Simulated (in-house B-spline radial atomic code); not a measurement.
The outermost shell (largest non-relativistic mean radius) with and without relativity; Dirac values are averaged over j. Computed with a B-spline radial code for spherical atoms: non-relativistic Hartree-Fock and Dirac-Hartree-Fock, averages of the configuration (point nuclei without relativity, finite nuclei with it).

| ion | configuration | outermost shell | radius non-relativistic (bohr) | radius Dirac (bohr) | radius change (%) | level non-relativistic (eV) | level Dirac (eV) | spin-orbit splitting (eV) |
| --- | --- | --- | --- | --- | --- | --- | --- | --- |
| Ni | [Ar] 3d8 4s2 | 4s | 3.0551 | 3.0121 | -1.4085 | -7.531 | -7.6608 | - |
| Ge | [Ar] 3d10 4s2 4p2 | ? | ? | ? | ? | ? | ? | ? |
| Nb | [Kr] 4d4 5s1 | 5s | 4.2068 | 4.0509 | -3.7068 | -5.306 | -5.5929 | - |
| Sb | [Kr] 4d10 5s2 5p3 | 5p | 2.9519 | 2.9278 | -0.81579 | -8.143 | -8.1059 | 0.64319 |
| Os | [Xe] 4f14 5d6 6s2 | 6s | 3.6037 | 3.1731 | -11.95 | -6.556 | -7.867 | - |
| Np | [Rn] 5f4 6d1 7s2 | ? | ? | ? | ? | ? | ? | ? |
| Am | [Rn] 5f7 7s2 | 7s | 5.1311 | 4.4028 | -14.194 | -4.399 | -5.2049 | - |
| Bh | [Rn] 5f14 6d5 7s2 | 7s | 4.0274 | 2.998 | -25.559 | -5.833 | -9.2628 | - |

Task: Fill in the row of Ge.

Result: outermost shell: 4p; radius non-relativistic (bohr): 2.9039; radius Dirac (bohr): 2.8984; radius change (%): -0.18726; level non-relativistic (eV): -7.329; level Dirac (eV): -7.296; spin-orbit splitting (eV): 0.18095.

Task: Fill in the row of Np.

Result: outermost shell: 7s; radius non-relativistic (bohr): 4.999; radius Dirac (bohr): 4.2722; radius change (%): -14.539; level non-relativistic (eV): -4.583; level Dirac (eV): -5.6016.

Run times: 16 timed runs behind this needed 0.06 to 2.6 s of wall time each (median 0.74 s), on one thread (processor not recorded).
